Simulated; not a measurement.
Bi3+, 80 electrons, occupied as [Hg] (the NIST ground configuration).

Calculated with a radial shooting solver on a logarithmic mesh with Libxc functionals: non-relativistic Kohn-Sham, PBE, spin-polarised, spherical densities, point nucleus; relativity is left out, which matters for an element this heavy.

Energy parts (eV):
total: -546882.57
kinetic: 546759.08
electron-nucleus: -1298802.69
Hartree: 215204.41
exchange-correlation: -10043.37

Orbitals (lengths in bohr, moments of r in powers of bohr):
orbital  occ.  eigenvalue (eV)      <r^2>
1s          2        -81050.48  0.0004442
2s          2        -13720.58   0.006880
2p          6        -13220.44   0.005068
3s          2        -3311.134    0.04222
3p          6        -3072.482    0.03875
3d         10        -2627.030    0.02967
4s          2        -765.3168     0.1983
4p          6        -659.9770     0.2019
4d         10        -465.2863     0.2082
4f         14        -200.7845     0.2215
5s          2        -152.8162     0.9570
5p          6        -116.8771      1.098
5d         10         -58.0125      1.653
6s          2         -35.4481      5.552

The highest occupied level is 6s at -35.448 eV. Virial ratio -V/T = 2.00023.

The run behind this took 0.47 s of wall time on one thread (processor not recorded).
